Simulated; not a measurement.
Calculated with an electronic-structure code (gas phase, PBE0-D4/def2-TZVP geometries, no zero-point term in ΔE). CBS: MP2 limit from def2 TZ/QZ plus the TZ coupled-cluster correction, frozen cores. This one scheme is used for every species. DFT in def2-TZVPP. One conformer a species, not always the lowest.

Reaction (ligand exchange at the Al–C bond): `C[O][Al]([OH])[CH2]Cl` + H₂S → `C[O][Al]([OH])[SH]` + `CCl`

```tsv
level	ΔE (kJ/mol)
r2SCAN	-112.8
MP2/CBS(def2)	-115.0
```

What does CCSD(T)/CBS give? (Estimate.)

Computed: -110.6 kJ/mol. The listed levels differ from it by -2.2, -4.4 kJ/mol.

Largest T1 diagnostic among the species: 0.012.

From PBE to PBE0 (25 % exact exchange), in def2-TZVPP and without D4, ΔE moves by −4.3 kJ/mol. The D4 term adds +3.0 kJ/mol with B3LYP and +2.0 kJ/mol with PBE0; it sums over pairs of atoms, weighted by their polarisabilities, and B3LYP, whose exchange is more repulsive, gets the larger term.

B3LYP here is the variant with VWN-RPA as its local correlation; programs differ in this.

CCSD(T)/CBS has its own doubt, a few kJ/mol and more with outer-core shells, so smaller differences from it don't rank the levels.

Wall times of runs on species here: PBE0-D4/def2-TZVP relaxation (4 runs), 0.6 to 46 s each. They ran on 2 to 4 threads of AMD EPYC 7R13 or Arm Neoverse V1 (where recorded), plus one NVIDIA H100 GPU for one of the runs. Some shared hosts and GPUs; development build.
